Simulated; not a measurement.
All-electron atom: Tc2+ in [Ar] 3d10 4p6 4d5 4f2 (not the ground configuration).

All-electron calculation, Dirac Kohn-Sham, PBE, spin-unpolarised, spherical densities, finite nucleus; open shells fill j = l - 1/2 first; Fermi nuclear charge, rms radius 4.4112 fm. Program: a radial shooting solver on a logarithmic mesh with Libxc functionals.

Energy parts (eV):
total: -116424.803
kinetic: 120925.031
electron-nucleus: -279881.761
Hartree: 45987.547
exchange-correlation: -3455.620

Orbitals (lengths in bohr, moments of r in powers of bohr; <r^-3> diverges for s and p1/2; r(max) is where P^2 peaks; r(90%) holds 90 % of the orbital's charge):
orbital  occ.  eigenvalue (eV)   <r^-3>   r(max)  r(90%)   <1/r>
1s1/2       2        -20900.10        -  0.02228  0.0614   44.71
2s1/2       2        -3015.783        -   0.1263   0.231   10.20
2p1/2       2        -2784.250        -  0.09813   0.208   10.18
2p3/2       4        -2665.952     2594   0.1020   0.214   9.669
3s1/2       2        -558.1530        -   0.3724   0.613   3.510
3p1/2       2        -469.1188        -   0.3593   0.617   3.411
3p3/2       4        -449.2998    440.8   0.3687   0.632   3.288
3d3/2       4        -291.7829    65.16   0.3097   0.631   3.106
3d5/2       6        -287.9684    61.98   0.3124   0.636   3.075
4p1/2       2         -81.2538        -   0.9901    1.63   1.221
4p3/2       4         -78.0409    71.72    1.013    1.67   1.186
4d3/2       4         -37.1364    7.158    1.178    2.15  0.9357
4d5/2       1         -36.7255    6.792    1.186    2.17  0.9279
4f5/2       2          -7.4875  0.08152    3.617    6.45  0.3056
4f7/2       0          -7.4851  0.08108    3.619    6.45  0.3053

The highest occupied level is 4f5/2 at -7.487 eV. The electron density at the nucleus is 9.985e+04 e/bohr^3.

The calculation behind this took 0.12 s (wall time) on one thread (processor not recorded).
